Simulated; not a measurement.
# Redistribution: CClF3 + C2H6Si → SiH3(CF3) + C2H3Cl

Species: CClF3 `FC(F)(F)Cl`, singlet; C2H6Si (vinylsilane) `C=C[SiH3]`, singlet; SiH3(CF3), singlet; C2H3Cl `C=CCl`, singlet. The partners trade Cl for SiH3; both sit on C, so the bond types are kept.

Shapes, held fixed at every level: PBE0-D4/def2-TZVP. Programs: an electronic-structure code. The zero-point and thermal change to 298 K, harmonic and unscaled (PBE0-D4/def2-TZVP), is -0.3 kJ/mol.

```tsv
level	kind	ΔH(298 K) (kJ/mol)	less CCSD(T)/CBS estimate	core time (sum over the molecules)
PBE-D4/def2-TZVPP	GGA	+8.1	-3.1	15 s
r2SCAN-D4/def2-TZVPP	meta-GGA	+13.4	+2.2	24 s
BHLYP-D4/def2-TZVPP	global hybrid	+11.7	+0.5	16 s
PBE0-D4/def2-TZVPP	global hybrid	+13.3	+2.1	16 s
wB97X-V/def2-TZVPP	range-separated hybrid	+11.5	+0.3	40 s
CCSD(T)/def2-SVP	coupled cluster or CI	+24.5	+13.3	17 s
CCSD/def2-SVP	coupled cluster or CI	+23.5	+12.3	–
CCSD(T)/CBS estimate	coupled cluster or CI	+11.2	0.0	9.9 min
```

The highest level, CCSD(T)/CBS estimate, gives ΔH(298 K) = +11.2 kJ/mol; the levels span +8.1 to +24.5. The column of differences is taken from that level and isn't an error. No measured value is set beside it here. The CBS estimate extrapolates MP2 from def2-TZVPP and def2-QZVPP and adds CCSD(T) − MP2 in the triple-zeta set, cores frozen. Core time is wall time times threads, on shared x86 and Arm servers, and rough.

Cost: 28 of the runs behind this (inputs of 5 to 9 atoms) needed 0.35 to 65 s of wall time each (median 1.8 s), on 2 to 4 threads of Arm Neoverse V2 or Intel Xeon Platinum 8488C (where recorded). Some hosts were shared with other jobs. The program was a development build.
